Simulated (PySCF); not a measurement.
Predicted microwave data (PBE0/pcSseg-1 in PySCF (dipole) on a GFN2-xTB geometry, gas phase) for one isomer of C9H7OP:

* Rotational constants: A = 2358, B = 712.0, C = 546.9 MHz
* Dipole components: |μa| = 0.38 D, |μb| = 0.89 D, |μc| = 0.00 D
* Inertial defect: 0.00 u·Å²
* κ: -0.82

Question: Which candidate fits, each taken in the one conformer that was computed?
A. `[cH:1]1[cH:2][cH:3][c:4](-[c:5]2[o:6][cH:7][cH:8][p:9]2)[cH:10][cH:11]1` with C3–C4–C5–O6 0°
B. `[CH2:1]=[CH:2][c:3]1[o:4][c:5]2[cH:6][cH:7][cH:8][cH:9][c:10]2[p:11]1` with C1–C2–C3–O4 0°
C. `[CH:1]#[C:2][c:3]1[cH:4][cH:5][c:6]([C:7]([CH3:8])=[O:9])[p:10][cH:11]1` with C5–C6–C7–C8 -1°
D. `[cH:1]1[cH:2][cH:3][c:4](-[c:5]2[cH:6][o:7][cH:8][p:9]2)[cH:10][cH:11]1` with C3–C4–C5–C6 -19°
E. `[CH:1]#[C:2][c:3]1[cH:4][cH:5][p:6][c:7]([C:8]([CH3:9])=[O:10])[cH:11]1` with P6–C7–C8–C9 180°
F. `[CH:1]#[C:2][c:3]1[cH:4][cH:5][cH:6][p:7][c:8]1[C:9]([CH3:10])=[O:11]` with P7–C8–C9–C10 20°

Answer: B. It is C=Cc1oc2ccccc2p1, an asymmetric top, point group Cs. The candidates at the same level (rigid rotor, commonest isotopes):

| SMILES | A (MHz) | B (MHz) | C (MHz) | μa (D) | μb (D) | μc (D) | Δ (u·Å²) | point group | rotor |
| --- | --- | --- | --- | --- | --- | --- | --- | --- | --- |
| c1ccc(-c2occp2)cc1 | 2734 | 628.0 | 510.7 | 0.05 | 1.05 | 0.00 | 0.00 | Cs | asymmetric top |
| c1ccc(-c2cocp2)cc1 | 2751 | 602.2 | 498.9 | 0.38 | 0.97 | 0.16 | -10.00 | C1 | near-prolate asymmetric top |
| C#Cc1cccpc1C(C)=O | 1298 | 1039 | 585.6 | 2.57 | 0.77 | 0.78 | -12.75 | C1 | asymmetric top |
| C#Cc1ccc(C(C)=O)pc1 | 2631 | 563.7 | 465.6 | 2.11 | 3.41 | 0.00 | -3.18 | Cs | near-prolate asymmetric top |
| C=Cc1oc2ccccc2p1 | 2358 | 712.0 | 546.9 | 0.38 | 0.89 | 0.00 | 0.00 | Cs | asymmetric top |
| C#Cc1ccpc(C(C)=O)c1 | 1597 | 720.6 | 498.1 | 3.34 | 1.63 | 0.00 | -3.15 | Cs | asymmetric top |

`c1ccc(-c2occp2)cc1` has A 16 % too high; `c1ccc(-c2cocp2)cc1` has A 17 % too high; `C#Cc1ccc(C(C)=O)pc1` has B 21 % too low; `C#Cc1cccpc1C(C)=O` has B 46 % too high; `C#Cc1ccpc(C(C)=O)c1` has A 32 % too low. In the right answer the mirror of this Cs structure is the ab plane, so μc vanishes by symmetry. No structure here is proved a minimum.

Run times: 6 timed runs behind this (PBE0/pcSseg-1 NMR shielding; inputs of 18 atoms) needed 46 s to 2.3 min of wall time each (median 56 s), on one thread of various Arm Neoverse and Intel Xeon processors (where recorded). Some hosts were shared, so the times are rough.
